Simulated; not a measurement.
`C[Si](C)(C)C#Cc1ccc(-c2ccc(-c3ccc(C#C[Si](C)(C)C)o3)o2)o1`. Total charge 0; singlet. Geometry PBE-D4/def2-SVP.

Cartesian coordinates in Å:
```
C 6.3999 2.0769 5.6839
Si 5.2290 1.1441 6.8376
C 6.0859 -0.3710 7.5757
C 4.6039 2.2799 8.2137
C 3.7798 0.5734 5.8407
C 2.8119 0.1956 5.1679
C 1.7051 -0.2422 4.4193
C 0.5801 -0.9937 4.7508
C -0.1975 -1.1179 3.5700
C 0.4964 -0.4332 2.5771
C 0.2304 -0.1995 1.1890
C 0.9257 0.4856 0.1996
C 0.1541 0.3667 -0.9876
C -0.9667 -0.3840 -0.6529
C -2.0959 -0.8330 -1.4115
C -3.2188 -1.5848 -1.0795
C -3.9829 -1.6982 -2.2702
C -3.2896 -1.0122 -3.2647
C -3.5554 -0.7850 -4.6266
C -3.8034 -0.5936 -5.8241
Si -4.1638 -0.3008 -7.6141
C -2.6858 0.6064 -8.3654
C -5.7300 0.7493 -7.7514
C -4.4193 -1.9738 -8.4569
O -2.1316 -0.4838 -2.7285
O -0.9219 -0.7295 0.6719
O 1.6456 0.0980 3.0820
H 7.2875 2.4392 6.2431
H 6.7534 1.4224 4.8618
H 5.8959 2.9542 5.2306
H 6.4439 -1.0530 6.7783
H 5.3934 -0.9407 8.2279
H 6.9601 -0.0641 8.1870
H 5.4501 2.6401 8.8352
H 4.0831 3.1638 7.7934
H 3.8929 1.7467 8.8768
H 0.3616 -1.3998 5.7438
H -1.1508 -1.6401 3.4420
H 1.8790 1.0058 0.3359
H 0.3742 0.7740 -1.9794
H -3.4458 -1.9958 -0.0909
H -4.9362 -2.2185 -2.4085
H -2.8597 0.8041 -9.4436
H -1.7594 0.0050 -8.2697
H -2.5170 1.5784 -7.8594
H -5.9772 0.9420 -8.8162
H -6.5951 0.2357 -7.2851
H -5.5987 1.7267 -7.2448
H -4.6428 -1.8357 -9.5353
H -5.2653 -2.5248 -7.9985
H -3.5122 -2.6053 -8.3700
```

Single mean-field runs in def2-SVP, def2-TZVP are fitted with def2-universal-jkfit.

Problem. Estimate the orbital energies around the gap (eV) with PBE-D4/def2-SVP, PBE-D4/def2-TZVP, r2SCAN-D4/def2-TZVP, PBE0-D4/def2-SVP, PBE0-D4/def2-TZVP.

Solution. 
| orbital | PBE-D4/def2-SVP | PBE-D4/def2-TZVP | r2SCAN-D4/def2-TZVP | PBE0-D4/def2-SVP | PBE0-D4/def2-TZVP |
| --- | --- | --- | --- | --- | --- |
| HOMO−5 | -7.02 | -7.10 | -7.36 | -8.28 | -8.30 |
| HOMO−4 | -6.57 | -6.65 | -6.90 | -7.83 | -7.86 |
| HOMO−3 | -6.56 | -6.65 | -6.89 | -7.83 | -7.85 |
| HOMO−2 | -6.43 | -6.50 | -6.73 | -7.60 | -7.61 |
| HOMO−1 | -5.47 | -5.54 | -5.70 | -6.46 | -6.47 |
| HOMO | -4.55 | -4.60 | -4.70 | -5.35 | -5.34 |
| LUMO | -2.47 | -2.58 | -2.55 | -1.89 | -1.95 |
| LUMO+1 | -1.73 | -1.87 | -1.77 | -1.01 | -1.10 |
| LUMO+2 | -0.93 | -1.09 | -0.93 | -0.08 | -0.20 |
| LUMO+3 | -0.90 | -1.07 | -0.87 | 0.02 | -0.11 |
| LUMO+4 | -0.88 | -1.04 | -0.85 | 0.04 | -0.09 |
| LUMO+5 | -0.28 | -0.44 | -0.22 | 0.67 | 0.54 |

Wall time of the runs with 51 atoms in the input: PBE-D4/def2-SVP single point, 3.5 s; PBE0-D4/def2-SVP single point, 3.8 s; PBE0-D4/def2-TZVP single point, 4.5 s; PBE-D4/def2-TZVP single point, 7 s; r2SCAN-D4/def2-TZVP single point, 8.5 s. They ran on one NVIDIA H100 GPU, with 2 threads of AMD EPYC 7R13. Launch command: `dft run in.yaml --threads 2 --pin off --events-out ev --progress --plain --max-ram 20480MiB --backend cuda --devices 0, --max-vram 18GiB`. Each time covers all that its run computed. The hosts and some GPUs were shared with other jobs. The program was a development build.
